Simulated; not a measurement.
Reactions of `[NH]=[V]([NH2])([OH])[F]`.

Calculated with an electronic-structure code (gas phase, PBE0-D4/def2-TZVP geometries, no zero-point term in ΔE). CCSD(T)/CBS is the MP2 limit (def2-TZVPP, def2-QZVPP) plus CCSD(T) − MP2 in def2-TZVPP, frozen cores. Elements past krypton have def2 core potentials. For Sn, V, W outer-core shells are correlated without core-valence functions, which leaves a few kJ/mol of doubt a bond. Scalar relativity is left out up to krypton. Each species was taken in one conformer, which may not be the lowest.

Q: Order these by ΔE at CCSD(T)/CBS, lowest first. (An estimate is asked.)
A. `[NH]=[V]([NH2])([OH])[F]` + `CC(C)BO` → `[NH]=[V]([OH])([OH])[F]` + `CC(C)BN`
B. `[NH]=[V]([NH2])([OH])[F]` + `[CH3][SnH]([F])[SH]` → `[NH]=[V]([NH2])([F])[F]` + `[CH3][SnH]([OH])[SH]`
C. `[NH]=[V]([NH2])([OH])[F]` + `C[SiH2]B(C)C` → `[CH3][V](=[NH])([OH])[F]` + `CB(C)[SiH2]N`
D. `[NH]=[V]([NH2])([OH])[F]` + `[NH2][W](=[O])(=[O])[Cl]` → `[NH]=[V]([NH2])([OH])[Cl]` + `[NH2][W](=[O])(=[O])[F]`

A: A (-7.8 kcal/mol), D (-0.2 kcal/mol), B (+2.1 kcal/mol), C (+13.8 kcal/mol).

Largest T1 diagnostic: 0.031, for `[CH3][V](=[NH])([OH])[F]`, so its coupled-cluster energy is less sure.

Wall times of runs on species here: CCSD(T)/def2-TZVPP single point (13 runs), 13 s to 16 min each. They ran on 2 to 4 threads of various AMD EPYC, Arm Neoverse and Intel Xeon processors (where recorded), plus one NVIDIA H100 GPU for one of the runs. Some shared hosts and GPUs; development build.
